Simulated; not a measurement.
Species: Pt2+. Configuration: [Xe] 4f14 5d8. Method: scalar-relativistic Kohn-Sham, AM05, spin-polarised, spherical densities, finite nucleus; open shells are filled with parallel spins first (spin-orbit coupling, left out, can overturn this in heavy ions); Fermi nuclear charge, rms radius 5.427 fm; computed with a radial shooting solver on a logarithmic mesh with Libxc functionals.

Normalised radial functions P(r) = r R(r), r in bohr:

```
   r/bohr * 4f up, o 5p down, + 6s down (the largest magnitude, 1.42, reaches the edge; | marks zero, & curves that meet)
0.0008673                             &
  0.00101                             &+
 0.001175                             &+
 0.001358                             &+
  0.00158                             &+
  0.00184                             &+
 0.002142                             &+
 0.002474                             &+
  0.00288                             &+
 0.003352                             &+
 0.003872                             &+
 0.004507                             *&
 0.005247                             *&
  0.00606                             *&
 0.007055                             *&
 0.008213                             *&
 0.009561                             *+o
  0.01104                             *+o
  0.01285                             *+o
  0.01496                             *+ o
  0.01728                             &  o
  0.02012                             &   o
  0.02342                             &    o
  0.02705                            +*    o
  0.03149                            +*    o
  0.03666                           + *     o
  0.04268                           + *    o
  0.04929                           + |*   o
  0.05738                           + |* o
   0.0668                            +|*o
  0.07714                            o+ *
  0.08981                          o  |+ *
   0.1046                       o     | +  *
   0.1207                      o      |  +   *
   0.1406                     o       |  +     *
   0.1636                       o     |  +        *
   0.1905                          o  |+              *
     0.22                            +|o                 *
   0.2561                          +  |     o               *
   0.2982                         +   |         o              *
   0.3444                         +   |          o               *
   0.4009                          +  |         o                *
   0.4667                             +    o                    *
    0.539                            o|  +                    *
   0.6275                    o        |     +             *
   0.7305             o               |      +         *
   0.8504         o                   |     +      *
   0.9821        o                    |   +    *
    1.143         o                   +     *
    1.331             o          +    |   *
    1.537                 o  +        | *
    1.789                 +   o       |*
    2.083               +        o    |*
    2.406               +          o  *
    2.801                 +          o*
    3.261                    +        &
    3.796                      +      &
    4.384                         +   &
    5.103                           + &
    5.941                            +&
    6.861                             &
    7.988                             &
```

4f up: eigenvalue -91.304 eV, 0 radial nodes, <r> = 0.516 bohr, 90 % of the charge inside 0.834 bohr. 5p down: eigenvalue -76.246 eV, 3 radial nodes at r = 0.0739, 0.214, 0.526 bohr, <r> = 1.10 bohr, 90 % of the charge inside 1.60 bohr. 6s down (empty): eigenvalue -21.609 eV, 5 radial nodes at r = 0.0202, 0.0809, 0.209, 0.475, 1.13 bohr, <r> = 2.50 bohr, 90 % of the charge inside 3.62 bohr.

Cost: the run behind this took 0.33 s of wall time on one thread (processor not recorded).
